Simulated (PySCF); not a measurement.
# Spinor energies of Ds(98+) (darmstadtium, charge +98)

Start: [Ne] 3s2. Calculated with PySCF 2.14 in an even-tempered Gaussian basis (16 s from 17 bohr⁻², ratio 2.6; 15 p from 23 bohr⁻², ratio 2.6; 6 d from 23 bohr⁻², ratio 2.8; 4 f from 310 bohr⁻², ratio 2.8): generalised Hartree-Fock with the X2C-1e Hamiltonian and a Gaussian nucleus; spin-orbit coupling (SO) screened by Boettger's factors.

| spinor shell | electrons | ε, screened SO (eV) | weight of nominal j (screened SO) | rms radius, screened SO (bohr) |
| --- | --- | --- | --- | --- |
| 1s1/2 | 2 | -194208.1 | 1.000 | 0.0112 |
| 2s1/2 | 2 | -47790.2 | 1.000 | 0.0454 |
| 2p1/2 | 2 | -46852.5 | 1.000 | 0.0371 |
| 3s1/2 | 2 | -19171.0 | 1.000 | 0.112 |

(1) Where does 2p3/2 lie, and what is the 2p spin-orbit splitting (screened SO)?

| quantity | screened SO |
| --- | --- |
| E (hartree) | -29515.08762 |
| M_J | 0 |
| ⟨J²⟩ | 0.000 |
| ⟨L²⟩ | 0.248 |
| ⟨S²⟩ | 0.248 |

Breit and QED terms are absent; they matter most for the inner s and p1/2 levels.

Densities and radii are taken from the X2C orbitals without a picture-change correction, which distorts them close to the nucleus.

Answers

(1) At -36873.3 eV, 9979.2 eV above 2p1/2.

Cost: the PySCF run behind this took 5.5 s of wall time on one thread of AMD EPYC 7R13. The host was shared with other jobs, which can slow a run. Work shared with other runs, such as the integrals, isn't counted.
